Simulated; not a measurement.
A nudged elastic band was laid between two geometries of CH3AlCl2 + H2 (9 atoms, charge 0, multiplicity 1).

These are results of an electronic-structure code, RHF/def2-SVP, not measurements.

```json
{"movable images": "5", "climbing image": "yes", "spring": "5.0 eV/Å²", "optimiser": "quadratic models (default)", "start path": "through a guess of the saddle point", "force threshold": "0.5 eV/Å", "iteration limit": "60", "end points": "relaxed"}
```

Image 0:

```xyz
9
Properties=species:S:1:pos:R:3
Al 0.052 0.222 0.323
C 0.044 0.447 2.252
H -0.878 0.071 2.700
H 0.892 -0.059 2.720
H 0.122 1.509 2.506
Cl 1.846 0.064 -0.763
Cl -1.728 0.192 -0.799
H -0.723 -2.737 0.532
H -0.054 -2.852 0.844
```

Image 6:

```xyz
9
Properties=species:S:1:pos:R:3
Al -0.221 -0.682 -0.801
C 0.093 -0.199 2.736
H -0.824 0.245 2.346
H 0.212 0.091 3.779
H 0.953 0.161 2.170
Cl 1.556 0.362 -1.183
Cl -2.029 0.375 -0.889
H -0.203 -2.209 -0.515
H 0.035 -1.287 2.672
```

(1) Which bonds break or form, and what moves?

(2) Give the energies along the band, and the barrier.

(3) What is the geometry of the highest image?

The band took 12 iterations and of the order of 90 core-seconds.

## Answers

(1) Bonds broken: Al1–C2, H8–H9. Bonds formed: Al1–H8, C2–H9. CH3AlCl2 + H2 becomes AlCl2H + CH4.

(2) The forces met the threshold. The highest image is number 3 of 0 to 6, 1.91 eV above the first end and 2.40 eV above the last; the last end lies 0.49 eV below the first. The threshold of 0.5 eV/Å is loose, so the images may lie well off the minimum-energy path. Neighbouring images differ by up to 2.2 eV, so the band resolves the path poorly. The order of the stationary point at the top wasn't checked. The orbitals stay closed-shell, which can raise the energy where a bond breaks towards radicals; this wasn't checked here.

```tsv
image	path coordinate (Å)	energy (eV)	Al1–C2 (Å)	H8–H9 (Å)	Al1–H8 (Å)
0	0.00	0.00	1.94	0.75	3.07
1	0.82	0.03	1.94	0.75	2.59
2	1.64	0.33	1.94	0.75	2.14
3	2.47	1.91	2.09	1.02	1.73
4	3.52	-0.27	2.76	2.04	1.56
5	4.58	-0.47	3.39	2.81	1.55
6	5.64	-0.49	3.58	3.33	1.55
```

(3) 
```xyz
9
Properties=species:S:1:pos:R:3
Al -0.062 -0.376 0.101
C -0.053 -0.066 2.169
H -1.049 -0.018 2.613
H 0.623 -0.560 2.875
H 0.335 0.947 2.065
Cl 1.775 0.091 -0.801
Cl -1.885 0.171 -0.783
H -0.063 -2.010 0.661
H -0.049 -1.323 1.415
```

Time of the run: 85 s on 1 thread of Arm Neoverse V2, on a shared host, peak memory 0.18 GiB.
